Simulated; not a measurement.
Results of a calculation; reference values are marked as such.
All-electron atom: Pb4+ in [Xe] 4f14 5d8 6p2 (not the ground configuration).

Level of theory: scalar-relativistic Kohn-Sham, r2SCAN, spin-polarised, spherical densities, finite nucleus; open shells are filled with parallel spins first (spin-orbit coupling, left out, can overturn this in heavy ions); meta-GGA in the generalised Kohn-Sham scheme; Fermi nuclear charge, rms radius 5.5012 fm (a radial shooting solver on a logarithmic mesh with Libxc functionals).

Energy parts (Ry):
part                        energy
total                  -41745.8578
kinetic                 47154.5685
electron-nucleus      -103894.2178
Hartree                 15763.8928
exchange-correlation     -770.1012

Orbitals (lengths in bohr, moments of r in powers of bohr; r(90%) holds 90 % of the orbital's charge):
| orbital | occ. | eigenvalue (Ry) | r(90%) | <r^4> |
|---|---|---|---|---|
| 1s up | 1 | -6485.367 | 0.0294 | 3.541e-07 |
| 1s down | 1 | -6485.361 | 0.0294 | 3.541e-07 |
| 2s up | 1 | -1165.605 | 0.105 | 0.00005106 |
| 2s down | 1 | -1165.579 | 0.105 | 0.00005106 |
| 2p up | 3 | -1000.492 | 0.100 | 0.00004241 |
| 2p down | 3 | -1000.468 | 0.100 | 0.00004241 |
| 3s up | 1 | -283.7685 | 0.256 | 0.001827 |
| 3s down | 1 | -283.7624 | 0.256 | 0.001826 |
| 3p up | 3 | -236.2204 | 0.264 | 0.002042 |
| 3p down | 3 | -236.2115 | 0.264 | 0.002041 |
| 3d up | 5 | -187.5527 | 0.248 | 0.001572 |
| 3d down | 5 | -187.5341 | 0.248 | 0.001572 |
| 4s up | 1 | -67.90297 | 0.550 | 0.03985 |
| 4s down | 1 | -67.87725 | 0.550 | 0.03986 |
| 4p up | 3 | -52.25000 | 0.593 | 0.05347 |
| 4p down | 3 | -52.22730 | 0.593 | 0.05343 |
| 4d up | 5 | -34.02019 | 0.641 | 0.07211 |
| 4d down | 5 | -33.99294 | 0.640 | 0.07193 |
| 4f up | 7 | -13.93046 | 0.719 | 0.1183 |
| 4f down | 7 | -13.89527 | 0.718 | 0.1168 |
| 5s up | 1 | -14.81728 | 1.21 | 0.9414 |
| 5s down | 1 | -14.67508 | 1.21 | 0.9336 |
| 5p up | 3 | -10.43876 | 1.39 | 1.608 |
| 5p down | 3 | -10.27652 | 1.38 | 1.584 |
| 5d up | 5 | -5.38627 | 1.80 | 4.515 |
| 5d down | 3 | -5.19171 | 1.78 | 4.296 |
| 6p up | 2 | -3.00534 | 3.26 | 48.88 |
| 6p down | 0 | -2.70259 | 3.33 | 53.27 |

The highest occupied level is 6p up at -40.890 eV. The density falls to 0.001 e/bohr^3 at r = 3.71 bohr. The spin density at the nucleus is -12.87 e/bohr^3 (1s -1.60, 2s -3.42, 3s 2.08, 4s 7.90, 5s -17.82). Spin moment in Bohr magnetons: 4.

Time and hardware: the calculation behind this needed 0.34 s of wall time on one thread of Arm Neoverse N1. The host was shared with other jobs, which can slow a run.
